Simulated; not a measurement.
Ts I, configuration [Rn] 5f14 6d10 7s2 7p5 (a chosen configuration; the ground configuration is not known). Calculated with a radial shooting solver on a logarithmic mesh with Libxc functionals: scalar-relativistic Kohn-Sham, BP86, spin-polarised, spherical densities, point nucleus; open shells are filled with parallel spins first (spin-orbit coupling, left out, can overturn this in heavy ions).

X-ray form factor f0, the Fourier transform of the density (f0(0) = 117):

| sin(theta)/lambda (1/angstrom) | f0 (electrons) |
|---|---|
| 0.05 | 115.287 |
| 0.1 | 110.937 |
| 0.15 | 105.445 |
| 0.2 | 99.820 |
| 0.25 | 94.437 |
| 0.3 | 89.374 |
| 0.4 | 80.221 |
| 0.5 | 72.350 |
| 0.6 | 65.658 |
| 0.8 | 55.058 |
| 1 | 47.108 |
| 1.25 | 39.761 |
| 1.5 | 34.399 |
| 2 | 26.639 |

Timing: the run behind this took 0.59 s of wall time on one thread (processor not recorded).
